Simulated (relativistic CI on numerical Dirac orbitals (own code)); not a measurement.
Electric-dipole transitions in Es LII

Calculated at this level of theory: Dirac-Coulomb-Breit CI, separate exchange-only KLI orbitals for each configuration, QED by a radiative potential, unscaled Slater integrals (own radial code, finite nucleus).

CI space (outside the closed core [Ar] 3d10): 4s2 4p6 4d10 4f2, 4s2 4p6 4d9 4f3, 4s2 4p5 4d10 4f3, 4s2 4p6 4d10 4f 5s, 4s2 4p6 4d10 4f 5p, 4s 4p6 4d10 4f3, 4s2 4p6 4d10 5s2, 4s2 4p6 4d9 4f2 5s, 4s2 4p6 4d10 4f 5d, 4s2 4p6 4d10 5s 5p, 4s2 4p6 4d10 4f 5f, 4s2 4p6 4d9 4f2 5p, 4s2 4p6 4d10 4f 5g, 4s2 4p6 4d10 5p 5d, 4s2 4p6 4d10 4f 6s, 4s2 4p5 4d10 4f2 5s, 4s2 4p6 4d10 4f 6p, 4s2 4p6 4d10 4f 6d, 4s2 4p6 4d10 4f 6f, 4s 4p6 4d10 4f 5s2, 4s2 4p6 4d10 4f 7s, 4s 4p6 4d10 4f2 5s, 4s2 4p6 4d10 4f 7p, 4s 4p6 4d10 4f 5p2, 4s2 4p6 4d10 5p2, 4s2 4p6 4d9 5s 5p2, 4s2 4p6 4d10 5s 5d, 4s2 4p6 4d9 5s2 5d, 4p6 4d10 4f4, 4p6 4d9 4f5, 4p5 4d10 4f5, 4p6 4d9 4f4 5s, 4s2 4p6 4d10 5d2, 4s2 4p6 4d9 5s 5d2, 4p6 4d10 4f2 5s2, 4p6 4d9 4f3 5s2, 4p5 4d10 4f3 5s2, 4p6 4d10 4f 5s2 5p. Double excitations out of closed p, d and f shells are left out; levels of such configurations are missing from the list, as are those of other unlisted configurations, and high levels can miss mixing partners. These lack a partner that the ground configuration has and come out too high: 4s2 4p6 4d9 4f2 5p, 4s2 4p5 4d10 4f2 5s.

| λ vac (Å) | Lower | Upper | A (s⁻¹) | gf | Branching (%) |
| --- | --- | --- | --- | --- | --- |
| 26.023 | 4s2 4p6 4d10 4f2 3F_2 [2] | 4s2 4p6 4d9 4f3 3D°_1 [356] | 6.87e+12 | 2.09e+00 | 58.4 |
| 26.281 | 4s2 4p6 4d10 4f2 3F_3 [6] | 4s2 4p6 4d9 4f3 3D°_2 [383] | 7.06e+12 | 3.66e+00 | 55.0 |
| 26.355 | 4s2 4p6 4d10 4f2 3P_2 [8] | 4s2 4p6 4d9 4f3 3S°_1 [386] | 8.44e+12 | 2.64e+00 | 60.0 |
| 26.412 | 4s2 4p6 4d10 4f2 3H_4 [1] | 4s2 4p6 4d9 4f3 3G°_3 [328] | 1.00e+13 | 7.35e+00 | 86.5 |
| 26.418 | 4s2 4p6 4d10 4f2 1G_4 [5] | 4s2 4p6 4d9 4f3 3D°_3 [378] | 8.67e+12 | 6.35e+00 | 76.1 |
| 26.495 | 4s2 4p6 4d10 4f2 3H_5 [4] | 4s2 4p6 4d9 4f3 3G°_4 [372] | 9.52e+12 | 9.02e+00 | 86.8 |
| 26.576 | 4s2 4p6 4d10 4f2 3F_4 [11] | 4s2 4p6 4d9 4f3 3D°_3 [397] | 8.58e+12 | 6.36e+00 | 67.3 |
| 26.600 | 4s2 4p6 4d10 4f2 1I_6 [7] | 4s2 4p6 4d9 4f3 1H°_5 [384] | 1.04e+13 | 1.22e+01 | 92.9 |
| 26.602 | 4s2 4p6 4d10 4f2 3H_6 [10] | 4s2 4p6 4d9 4f3 3G°_5 [396] | 1.21e+13 | 1.42e+01 | 98.2 |
| 26.746 | 4s2 4p6 4d10 4f2 1I_6 [7] | 4s2 4p6 4d9 4f3 1I°_6 [380] | 1.18e+13 | 1.64e+01 | 96.7 |
| 26.807 | 4s2 4p6 4d10 4f2 3H_5 [4] | 4s2 4p6 4d9 4f3 3H°_5 [364] | 6.68e+12 | 7.92e+00 | 82.6 |
| 26.902 | 4s2 4p6 4d10 4f2 3P_1 [9] | 4s2 4p6 4d9 4f3 3D°_2 [383] | 5.40e+12 | 2.93e+00 | 42.0 |
| 26.907 | 4s2 4p6 4d10 4f2 3H_5 [4] | 4s2 4p6 4d9 4f3 3H°_5 [361] | 1.91e+12 | 2.28e+00 | 84.6 |
| 26.911 | 4s2 4p6 4d10 4f2 3H_6 [10] | 4s2 4p6 4d9 4f3 3H°_6 [393] | 1.15e+13 | 1.62e+01 | 98.4 |
| 26.982 | 4s2 4p6 4d10 4f2 3H_4 [1] | 4s2 4p6 4d9 4f3 3H°_4 [304] | 8.18e+12 | 8.04e+00 | 99.5 |
| 27.099 | 4s2 4p6 4d10 4f2 1G_4 [5] | 4s2 4p6 4d9 4f3 3F°_4 [358] | 6.07e+12 | 6.01e+00 | 70.0 |
| 27.110 | 4s2 4p6 4d10 4f2 3F_4 [11] | 4s2 4p6 4d9 4f3 3F°_4 [389] | 9.46e+12 | 9.38e+00 | 99.8 |
| 27.139 | 4s2 4p6 4d10 4f2 3H_4 [1] | 4s2 4p6 4d9 4f3 3H°_4 [295] | 2.42e+12 | 2.40e+00 | 98.7 |
| 27.174 | 4s2 4p6 4d10 4f2 1D_2 [12] | 4s2 4p6 4d9 4f3 1D°_2 [395] | 8.36e+12 | 4.63e+00 | 99.6 |
| 27.465 | 4s2 4p6 4d10 4f2 3F_4 [11] | 4s2 4p6 4d9 4f3 3G°_5 [385] | 6.72e+12 | 8.36e+00 | 85.4 |
| 27.710 | 4s2 4p6 4d10 4f2 3H_6 [10] | 4s2 4p6 4d9 4f3 3I°_7 [381] | 5.84e+12 | 1.01e+01 | 98.2 |
| 27.750 | 4s2 4p6 4d10 4f2 3F_3 [6] | 4s2 4p6 4d9 4f3 3F°_3 [334] | 3.54e+12 | 2.86e+00 | 68.8 |
| 27.928 | 4s2 4p6 4d10 4f2 3F_2 [2] | 4s2 4p6 4d9 4f3 3F°_2 [280] | 6.99e+12 | 4.09e+00 | 99.5 |
| 27.963 | 4s2 4p6 4d10 4f2 3F_2 [2] | 4s2 4p6 4d9 4f3 3G°_3 [278] | 3.08e+12 | 2.52e+00 | 83.7 |
| 28.056 | 4s2 4p6 4d10 4f2 1G_4 [5] | 4s2 4p6 4d9 4f3 3G°_5 [321] | 1.68e+12 | 2.19e+00 | 73.6 |
| 28.176 | 4s2 4p6 4d10 4f2 3H_5 [4] | 4s2 4p6 4d9 4f3 3I°_6 [311] | 1.68e+12 | 2.61e+00 | 96.3 |
| 28.302 | 4s2 4p6 4d10 4f2 3H_5 [4] | 4s2 4p6 4d9 4f3 3I°_6 [306] | 2.12e+12 | 3.31e+00 | 98.2 |
| 28.308 | 4s2 4p6 4d10 4f2 1I_6 [7] | 4s2 4p6 4d9 4f3 1K°_7 [329] | 3.12e+12 | 5.62e+00 | 99.1 |
| 29.270 | 4s2 4p6 4d10 4f2 3H_4 [1] | 4s2 4p6 4d9 4f3 3I°_5 [233] | 4.04e+12 | 5.71e+00 | 99.1 |
| 32.164 | 4s2 4p6 4d10 4f2 3H_4 [1] | 4s2 4p6 4d9 4f3 3I°_5 [135] | 1.56e+12 | 2.66e+00 | 99.0 |

Terms are leading LS components. Brackets give the number of a level in order of energy, since labels repeat. The list gives strong lines, with weight on those to low levels, without lines whose two gauges differ by over a factor of 2.5, among the lowest 400 of 7984 levels, so that lines to higher ones, which can be the strongest, are missing. Levels whose partners in the same complex of configurations lie outside the list can be far off, and so can their lines. Rates are taken at the computed energies, electric ones in the length gauge.

At this charge energies of transitions that change n are usually good to better than 1 %, and those within a shell (Δn = 0) to a few per cent.

LS names give the leading component of a level, which can be under half, so a name can repeat, a term be missing and a line seem to break the LS rules.

The calculation behind this took 11 s of wall time on one thread of Intel Xeon Platinum 8375C (Ice Lake). The host was shared with other jobs.
